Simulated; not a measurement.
The numbers below are computed, except where a source is named.
Ionisation ladder of radon, from Rn66+ to Rn85+. Each ion is in the ground configuration listed by NIST, and IE = E(next ion) - E(this ion), with E = 0 for the bare nucleus. Code: a radial shooting solver on a logarithmic mesh with Libxc functionals. Model: scalar-relativistic Kohn-Sham, PBE, spin-unpolarised, spherical densities, point nucleus.

species	configuration	E (hartree)	IE, Delta-SCF (eV)	-e(HOMO) (eV)	HOMO	<r> HOMO (bohr)	IE, NIST (eV)	kind	error (eV)
Rn66+	[Ar] 3d2	-18765.5614	7538.2	7457.6	3d	0.138	7630	theory	-91.8
Rn67+	[Ar] 3d1	-18488.5395	7707.7	7626.5	3d	0.137	7800	theory	-92.3
Rn68+	[Ar]	-18205.2859	8472.5	8402.3	3p	0.154	8260	theory	+212.5
Rn69+	[Ne] 3s2 3p5	-17893.9269	8624.7	8554.0	3p	0.153	8410	theory	+214.7
Rn70+	[Ne] 3s2 3p4	-17576.9763	8777.2	8706.1	3p	0.152	8570	theory	+207.2
Rn71+	[Ne] 3s2 3p3	-17254.4198	8930.0	8858.5	3p	0.152	8710	theory	+220.0
Rn72+	[Ne] 3s2 3p2	-16926.2487	9082.8	9011.0	3p	0.151	9610	theory	-527.2
Rn73+	[Ne] 3s2 3p1	-16592.4634	9235.2	9163.4	3p	0.151	9780	theory	-544.8
Rn74+	[Ne] 3s2	-16253.0764	10170.1	10098.8	3s	0.151	10120	theory	+50.1
Rn75+	[Ne] 3s1	-15879.3306	10320.6	10248.3	3s	0.150	10290	theory	+30.6
Rn76+	[Ne]	-15500.0572	22561	22366	2p	0.0569	21770	theory	+790.7
Rn77+	[He] 2s2 2p5	-14670.9665	22976	22780	2p	0.0566	22160	theory	+816.4
Rn78+	[He] 2s2 2p4	-13826.5994	23394	23196	2p	0.0563	22600	theory	+793.8
Rn79+	[He] 2s2 2p3	-12966.8935	23812	23613	2p	0.0560	22990	theory	+822.4
Rn80+	[He] 2s2 2p2	-12091.8047	24231	24031	2p	0.0557	26310	theory	-2078.6
Rn81+	[He] 2s2 2p1	-11201.3167	24650	24449	2p	0.0554	26830	theory	-2180.3
Rn82+	[He] 2s2	-10295.4556	27610	27432	2s	0.0609	27490	theory	+120.3
Rn83+	[He] 2s1	-9280.7967	27974	27798	2s	0.0607	27903.1	theory	+70.6
Rn84+	[He]	-8252.7818	111558	110779	1s	0.0150	110846.3	theory	+711.4
Rn85+	1s1	-4153.1107	113012	112325	1s	0.0149	112842	theory	+169.7

Reference values: NIST Atomic Spectra Database (exp. = measured, semi-emp. = semi-empirical, theory = theoretical value adopted there). Errors are taken from the NIST values before rounding. The ionisation energy per charge of the ion left behind rises most, in proportion, at Rn84+ ([He]), from 333.02 to 1312.4 eV. Spin polarisation and multiplet splitting are left out, so open shells lie too high by an amount that depends on their filling. Spin-orbit splitting is averaged out at the scalar-relativistic level. Nuclear size, the Breit interaction and QED, all absent here, shift the 1s and 2s values of heavy ions.

Beside tabulated values, note that spin-unpolarised runs miss the spin-polarisation part of the exchange energy of open shells, and scalar-relativistic runs lack spin-orbit coupling.

Cost: 20 timed runs behind this needed 0.04 to 0.11 s of wall time each (median 0.08 s), on one thread (processor not recorded).
